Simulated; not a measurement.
Results of a calculation; reference values are marked as such.
Q: Isoelectronic series with 12 electrons, all held in the configuration [Ne] 3s2, which need not be the ground one along the series. Level of theory: non-relativistic Kohn-Sham, SCAN, spin-unpolarised, spherical densities, point nucleus; meta-GGA in the generalised Kohn-Sham scheme (a radial shooting solver on a logarithmic mesh with Libxc functionals). Total energies (hartree) and mean radii <r> (bohr):

ion     E (hartree)      3s       2p       2s       1s
Tm57+    -9343.9594  0.2148  0.07746  0.09153  0.02196
Ir65+   -11725.2075  0.1905  0.06892  0.08157  0.01966
Np81+   -17298.3729  0.1554  0.05646  0.06700  0.01625
Md89+   -20490.2842  0.1423  0.05178  0.06150  0.01495
Mt97+   -23952.4252  0.1312  0.04782  0.05684  0.01385
Ts105+  -27684.7966  0.1217  0.04442  0.05284  0.01290

Estimate the row of At73+.

A: E (hartree) -14376.6772; 3s 0.1712; 2p 0.06207; 2s 0.07357; 1s 0.01779.

Timing: 7 timed runs behind this took 0.04 to 2.9 s of wall time each (median 0.05 s), on one thread of Arm Neoverse V2. The hosts were shared with other jobs, which can slow a run.
